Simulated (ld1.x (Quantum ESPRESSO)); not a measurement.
How hard is this copper RRKJ potential?

copper (Cu), norm-conserving RRKJ (Kleinman–Bylander form), made with ld1.x (Quantum ESPRESSO) 7.5 (PBEsol, scalar-relativistic). Core [Ar], reference 3d10 4s0.75 4p0.25. Waves: 4p (bound): rc 2.90 bohr; 3d (bound): rc 1.60 bohr; 4s (bound): rc 2.20 bohr. Local part: the s channel. Core correction: a·sin(br)/r model core, default radius (core density twice the valence density).

The pseudo-atom Hamiltonian at the reference potential is diagonalised in spherical Bessel functions j_l(qr) that vanish at 20 bohr, with q² up to the cutoff. All-electron valence levels (Ry): 4p -0.0707, 3d -0.4158, 4s -0.3701.

Q: How do the lowest levels (Ry) of each channel move with the cutoff, and are there ghosts?

A:

```json
{"cutoff (Ry)": "8", "p #1": "-0.0693", "p #2": "0.0337", "d #1": "0.0426", "s #1": "-0.3652", "s #2": "-0.0125", "f #1": "0.0917", "f #2": "0.2224", "Σ f·Δε (mRy)": "4587.9"}
{"cutoff (Ry)": "15", "p #1": "-0.0706", "p #2": "0.0333", "d #1": "0.0426", "s #1": "-0.3679", "s #2": "-0.0127", "f #1": "0.0917", "f #2": "0.2224", "Σ f·Δε (mRy)": "4585.5"}
{"cutoff (Ry)": "25", "p #1": "-0.0707", "p #2": "0.0333", "d #1": "0.0425", "s #1": "-0.3697", "s #2": "-0.0129", "f #1": "0.0917", "f #2": "0.2224", "Σ f·Δε (mRy)": "4583.4"}
{"cutoff (Ry)": "40", "p #1": "-0.0707", "p #2": "0.0333", "d #1": "0.0325", "s #1": "-0.3700", "s #2": "-0.0129", "f #1": "0.0917", "f #2": "0.2224", "Σ f·Δε (mRy)": "4482.6"}
{"cutoff (Ry)": "55", "p #1": "-0.0707", "p #2": "0.0333", "d #1": "-0.3686", "s #1": "-0.3701", "s #2": "-0.0129", "f #1": "0.0917", "f #2": "0.2224", "Σ f·Δε (mRy)": "471.7"}
{"cutoff (Ry)": "80", "p #1": "-0.0707", "p #2": "0.0333", "d #1": "-0.4148", "s #1": "-0.3701", "s #2": "-0.0129", "f #1": "0.0917", "f #2": "0.2224", "Σ f·Δε (mRy)": "10.3"}
{"cutoff (Ry)": "110", "p #1": "-0.0707", "p #2": "0.0333", "d #1": "-0.4157", "s #1": "-0.3701", "s #2": "-0.0129", "f #1": "0.0917", "f #2": "0.2224", "Σ f·Δε (mRy)": "1.1"}
{"cutoff (Ry)": "160", "p #1": "-0.0707", "p #2": "0.0333", "d #1": "-0.4158", "s #1": "-0.3701", "s #2": "-0.0129", "f #1": "0.0917", "f #2": "0.2224", "Σ f·Δε (mRy)": "0.2"}
{"cutoff (Ry)": "400", "p #1": "-0.0707", "p #2": "0.0333", "d #1": "-0.4158", "s #1": "-0.3701", "s #2": "-0.0129", "f #1": "0.0917", "f #2": "0.2224", "Σ f·Δε (mRy)": "0.0"}
```

Result: no extra level below or beside the all-electron valence levels (p, d, s, f tested); 10 mRy is reached at 90 Ry and 1 mRy at 120 Ry.

No test is counted, since the test run did not reproduce the reference configuration.

Time and hardware: the run behind this needed 2 s on one thread (processor not recorded).
